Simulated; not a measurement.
Al2(mu-NH2)2(Br)4 (Al₂Br₄H₄N₂), SMILES [Al]([Br])([Br])[NH2].[NH2][Al]([Br])[Br] (of the two monomers; the molecule is their bridged dimer), neutral, multiplicity 1. Atoms are numbered in the order given.

```xyz
12

Al     1.4036     0.0000     0.0335
Al    -1.4036     0.0000     0.0335
N      0.0000    -1.3520     0.0338
H      0.0000    -1.9626    -0.7878
H      0.0000    -1.9622     0.8557
Br     2.5049     0.0000     2.0200
Br     2.5039     0.0000    -1.9536
N      0.0000     1.3520     0.0338
H      0.0000     1.9626    -0.7878
H      0.0000     1.9622     0.8557
Br    -2.5049     0.0000     2.0200
Br    -2.5039     0.0000    -1.9536
```
Charge 0, spin multiplicity 1.

Geometry optimised at B3LYP-D3(BJ)/def2-SVP. The isomer is the one that the SMILES or the coordinates give; other isomers of the formula were not compared. Other conformers were not sampled.

Two levels are set side by side: PBE-D3(BJ)/def2-SVP and B3LYP-D3(BJ)/def2-SVP. Each level has its own optimised geometry; the coordinates shown are those of the second. Differences are taken from unrounded values.

| quantity | B3LYP-D3(BJ) | PBE-D3(BJ) | PBE-D3(BJ) minus B3LYP-D3(BJ) |
|---|---|---|---|
| mean bond length (Å) | 1.829 | 1.839 | 0.009 |
| bond Al1–Al2 (Å) | 2.807 | 2.822 | 0.015 |
| bond Al1–N3 (Å) | 1.949 | 1.960 | 0.012 |
| bond Al1–Br6 (Å) | 2.271 | 2.278 | 0.007 |
| bond Al1–Br7 (Å) | 2.271 | 2.278 | 0.007 |
| bond Al1–N8 (Å) | 1.949 | 1.960 | 0.012 |
| bond Al2–N3 (Å) | 1.949 | 1.960 | 0.012 |
| bond Al2–N8 (Å) | 1.949 | 1.960 | 0.012 |
| bond Al2–Br11 (Å) | 2.271 | 2.278 | 0.007 |
| bond Al2–Br12 (Å) | 2.271 | 2.278 | 0.007 |
| bond N3–H4 (Å) | 1.024 | 1.031 | 0.007 |
| bond N3–H5 (Å) | 1.024 | 1.031 | 0.007 |
| bond N8–H9 (Å) | 1.024 | 1.031 | 0.007 |
| bond N8–H10 (Å) | 1.024 | 1.031 | 0.007 |

GGA bonds tend to be longer and softer than those of functionals with exact exchange. Differences between two approximate levels are no errors against the true value.
